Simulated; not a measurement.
Reactions of Al2H5N (`[NH2][AlH][AlH2]`).

Gas-phase electronic energies from the program, PBE0-D4/def2-TZVP geometries. CCSD(T)/CBS adds triple-zeta CCSD(T) − MP2 to the extrapolated MP2 energy (def2 sets, frozen cores). This one scheme is used for every species. Functionals use def2-TZVPP. For Se outer-core shells are correlated without core-valence functions, which leaves a few kJ/mol of doubt a bond. Scalar relativity is left out up to krypton. One conformer a species, not always the lowest.

| reaction | ωB97M-V (kJ/mol) | ωB97X-V (kJ/mol) | PBE0-D4 (kJ/mol) | PBE-D4 (kJ/mol) |
| --- | --- | --- | --- | --- |
| `[NH2][AlH][AlH2]` + H₂Se → `[AlH2][SeH]` + `[NH2][AlH2]` | -138 | -127 | -121 | -117 |
| `[NH2][AlH][AlH2]` + H₂O → `[OH][AlH][AlH2]` + NH₃ | -44 | -45 | -41 | -41 |
| `[NH2][AlH][AlH2]` + `O[SiH2][SiH3]` → `[NH2][AlH][O][SiH2][SiH3]` + `[AlH3]` | -171 | -161 | -146 | -138 |
| `[NH2][AlH][AlH2]` + `O[SiH2][AlH2]` → `[AlH2][O][SiH2][AlH2]` + `[NH2][AlH2]` | -172 | -162 | -146 | -140 |
| `[NH2][AlH][AlH2]` + `BS` → `B[S][AlH][NH2]` + `[AlH3]` | -107 | -97 | -89 | -83 |
| `[NH2][AlH][AlH2]` + `BC` → `C[BH][AlH][AlH2]` + NH₃ | 129 | 126 | 112 | 107 |
| `[NH2][AlH][AlH2]` + HCl → `[NH2][AlH][Cl]` + `[AlH3]` | -178 | -168 | -155 | -148 |
| `[NH2][AlH][AlH2]` + H₂Se → `[NH2][AlH][SeH]` + `[AlH3]` | -128 | -118 | -112 | -105 |
| `[NH2][AlH][AlH2]` + `NC[SiH3]` → `NC[SiH2][AlH2]` + `[NH2][AlH2]` | -3 | 1 | 1 | 0 |
| `[NH2][AlH][AlH2]` + `C=N` → `C=[N][AlH][NH2]` + `[AlH3]` | -75 | -65 | -54 | -50 |

Question: Give the CCSD(T)/CBS values in the same order. (Estimate.)

Answer: Computed: -130, -41, -162, -161, -99, 126, -166, -121, 3, -62 kJ/mol.

Largest T1 diagnostic: 0.015, for `BS`.

Wall times of runs on species here (2 to 13 atoms): PBE0-D4/def2-TZVPP single point (23 runs), 0.2 to 6.5 s each on 2 to 4 threads; PBE0-D4/def2-TZVP vibrational analysis (21 runs), 0.8 s to 5.3 min each on 2 threads. They ran on various AMD EPYC, Arm Neoverse and Intel Xeon processors (where recorded). Some hosts were shared, so the times are rough. The program was a development build.
